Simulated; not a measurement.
Values are calculated unless marked as measured or tabulated.
Task: Ionisation of the astatine ion At2+, [Hg] 6p3, to At3+, [Hg] 6p2, under several functionals. Scalar-relativistic Kohn-Sham, spin-polarised, spherical densities, finite nucleus; open shells are filled with parallel spins first (spin-orbit coupling, left out, can overturn this in heavy ions); a radial shooting solver on a logarithmic mesh with Libxc functionals. Known Delta-SCF values: RPBE 28.466 eV; SOGGA 28.474 eV. What does PBE give, and what is its highest occupied eigenvalue?

Result: 28.505 eV by Delta-SCF; the 6p eigenvalue is -24.017 eV. NIST: 26.58 eV (semi-empirical).

Timing: 18 timed runs behind this took 0.27 to 0.38 s of wall time each (median 0.31 s), on one thread (processor not recorded).
